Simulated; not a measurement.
Reactions of `N[Si](F)([SiH3])S`.

Program: an electronic-structure code. Geometries: PBE0-D4/def2-TZVP. ΔE: electronic, gas phase. CCSD(T)/CBS adds triple-zeta CCSD(T) − MP2 to the extrapolated MP2 energy (def2 sets, frozen cores). This one scheme is used for every species, atoms too. No spin–orbit coupling; open shells (•) take unrestricted orbitals. Spin–orbit coupling would lower the free atoms: a little for F, S, Si. Elements past krypton have def2 core potentials. For In outer-core shells are correlated without core-valence functions, so the limit isn't a true one: a few kJ/mol of doubt a bond, and 10 to 20 or more in all where bonds break to atoms. One conformer a species, not always the lowest.

**Question.** Order these by ΔE at CCSD(T)/CBS, lowest first. (Estimate.)
A. `N[Si](F)([SiH3])S` → F• + 6 H• + N• + S• + 2 Si•
B. `N[Si](F)([SiH3])S` + `CCBCC` → `C[Si](F)([SiH3])S` + `CCBCN`
C. `N[Si](F)([SiH3])S` + H₂ → `F[SiH]([SiH3])S` + NH₃
D. `N[Si](F)([SiH3])S` + `NC(O)(O)F` → `NC(O)(F)O[SiH3]` + `N[SiH](F)S`
E. `N[Si](F)([SiH3])S` + H₂O → `O[Si](F)([SiH3])S` + NH₃
F. `N[Si](F)([SiH3])S` → `N[Si]S` + `F[SiH3]`
G. `N[Si](F)([SiH3])S` + `[CH3][In]([OH])[F]` → `[CH3][In]([F])[O][SiH3]` + `N[SiH](F)S`

**Answer.** G (-27.3 kcal/mol), D (-21.2 kcal/mol), E (-9.6 kcal/mol), C (+11.8 kcal/mol), B (+22.9 kcal/mol), F (+32.8 kcal/mol), A (+879.1 kcal/mol).

Largest T1 diagnostic: 0.016, for `[CH3][In]([OH])[F]`.

Wall-clock times of runs on species here: PBE0-D4/def2-TZVP vibrational analysis (11 runs), 0.15 s to 6.5 min each. They ran on 2 to 4 threads of various AMD EPYC, Arm Neoverse and Intel Xeon processors (where recorded), plus one NVIDIA H100 GPU for one of the runs. Some shared hosts and GPUs; development build.
